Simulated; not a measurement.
aniline (C$_{6}$H$_{7}$N), singlet, at a GFN2-xTB geometry. Base run: the program with HF/3-21G.

Here is a job for the program.
Input:
```yaml
crystal:
  periodic: [false, false, false]
  atoms:
    - {symbol: N, position_ang: [2.26898850, -0.34589154, 0.26581677]}
    - {symbol: C, position_ang: [0.91756321, -0.12718200, 0.07978234]}
    - {symbol: C, position_ang: [0.32384857, 1.05784892, 0.51488921]}
    - {symbol: C, position_ang: [-1.03918263, 1.24264988, 0.39414758]}
    - {symbol: C, position_ang: [-1.83576132, 0.25579586, -0.16255361]}
    - {symbol: C, position_ang: [-1.25309513, -0.92291663, -0.59783701]}
    - {symbol: C, position_ang: [0.10910245, -1.11615687, -0.48096117]}
    - {symbol: H, position_ang: [2.68780582, -1.05943881, -0.30846466]}
    - {symbol: H, position_ang: [2.83930297, 0.47425910, 0.39407885]}
    - {symbol: H, position_ang: [0.94292242, 1.83040004, 0.94949780]}
    - {symbol: H, position_ang: [-1.48309267, 2.16698132, 0.73495964]}
    - {symbol: H, position_ang: [-2.90066566, 0.40457570, -0.25771264]}
    - {symbol: H, position_ang: [-1.86492136, -1.69850304, -1.03570909]}
    - {symbol: H, position_ang: [0.56087799, -2.03726852, -0.82217146]}
basis:
  gaussian:
    orbitals: 3-21G.json
hamiltonian:
  xc: hf
```
The basis file holds 3-21G in the JSON format of the Basis Set Exchange.

Variants of this job, named by their change:

| change | E (Eh) |
|---|---|
| base | -284.14119 |
| functional = hse06 | -285.66429 |
| functional = pbe0 | ___ |
| functional = pbe; dispersion = d3bj | -285.66115 |
| functional = pbe | -285.64774 |
| functional = pbe0; dispersion = d3bjatm | -285.69171 |
| functional = wB97X-V | -285.92830 |
| functional = lc_wpbe | -285.80756 |
| functional = r2scan | ___ |
| functional = pbe; dispersion = d3bjatm | -285.66114 |
| functional = PBE-QIDH | ___ |
| functional = blyp; dispersion = d4 | -285.91398 |
| functional = blyp | ___ |

Problem. Complete the blanks.

Solution. 
- functional = pbe0, E (Eh): -285.68023
- functional = r2scan, E (Eh): -285.85472
- functional = PBE-QIDH, E (Eh): -285.43246
- functional = blyp, E (Eh): -285.88436

Totals shift with the method and basis; they matter in differences.
